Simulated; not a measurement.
The same path of C₂H₇AlF₂O (13 atoms, charge 0, multiplicity 1) was run twice with different band settings.

Theory: RKS B3LYP-D4/STO-3G.

Relaxed end points:

```xyz
13
Properties=species:S:1:pos:R:3
Al -0.697 -0.374 0.121
O 0.907 0.569 0.228
C 0.884 1.910 -0.373
C -0.500 -2.249 -0.159
F -1.777 0.573 -0.658
H 0.448 0.617 1.323
F -0.563 0.140 1.799
H -0.145 2.330 -0.428
H 1.525 2.601 0.210
H 1.285 1.852 -1.405
H -0.400 -2.800 0.785
H -1.358 -2.683 -0.689
H 0.391 -2.485 -0.755
```

```xyz
13
Properties=species:S:1:pos:R:3
Al -0.616 -0.360 0.148
O 1.009 0.558 0.259
C 0.850 1.883 -0.382
C -0.547 -2.236 -0.164
F -1.580 0.695 -0.664
H 0.546 0.621 1.338
F -0.491 0.156 1.818
H -0.214 1.969 -0.727
H 1.098 2.697 0.326
H 1.534 1.946 -1.251
H -0.272 -2.797 0.739
H -1.509 -2.638 -0.506
H 0.193 -2.494 -0.933
```

Common settings: climbing image yes; spring 5.0 eV/Å²; optimiser quadratic models (default); start path through a guess of the saddle point; force threshold 0.03 eV/Å; iteration limit 60; end points relaxed.

| run | movable images |
| --- | --- |
| 1 | 5 |
| 2 | 3 |

Question: What does each run give, and how far can it be trusted?

Answer: Run 1: converged after 15 iterations, highest image 0.000 eV above the first end. The highest image is an end point: on this band no image between the ends rises above it. A vibrational analysis next to that end finds imaginary modes (44i cm⁻¹), so it isn't a minimum. Inner images lie up to 0.002 eV below the lower end, so the ends aren't the lowest states on this path.
Run 2: converged after 12 iterations, highest image 0.000 eV above the first end. The highest image is an end point: on this band no image between the ends rises above it. So few images can step over the top or miss a turn of the path.
Limits of this set-up: minimal basis.

Wall time of the runs: B3LYP-D4/STO-3G relaxation (2 runs, 13 atoms), 41 to 45 s each; B3LYP-D4/STO-3G vibrational analysis, 2.8 min; B3LYP-D4/STO-3G path search (2 runs, 13 atoms), 2 to 4 min each. They ran on one thread of Arm Neoverse V1. Launch command: `dft run input.yaml --threads 1 --pin off --max-ram 2048MiB --backend cpu --events-out ev --progress --plain --runs-dir out`. This isn't a like-for-like benchmark. The hosts were shared, so the times are rough. The program was a development build.
